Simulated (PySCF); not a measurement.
**Radial density of Ds⁸²⁺ (darmstadtium, charge +82)**

MN15, [Ar] 3d10, closed-shell 1S. All numbers are calculated (PySCF 2.14, scalar relativity by spin-free X2C-1e, in an uncontracted even-tempered set (16 s from 31 bohr⁻², ratio 2.5; 13 p from 40 bohr⁻², ratio 2.5; 7 d from 40 bohr⁻², ratio 2.5; 4 f from 160 bohr⁻², ratio 2.7; 3 g from 240 bohr⁻², ratio 2.7)).

```
r (bohr)  4πr²ρ (e/bohr)
  0.0153           147.0
  0.0257           209.0
  0.0432           190.9
  0.0727           167.4
   0.122           152.1
   0.206           17.00
   0.346          0.1076
```

Densities and radii are taken from the X2C orbitals without a picture-change correction, which distorts them close to the nucleus.

Spin-orbit coupling, which splits the p, d and f shells strongly at this Z, is absent.

Cost: the PySCF run behind this took 14 s (wall time) on one thread of Arm Neoverse N1. The host was shared, so the time is rough. Work shared with other runs, such as the integrals, isn't counted.
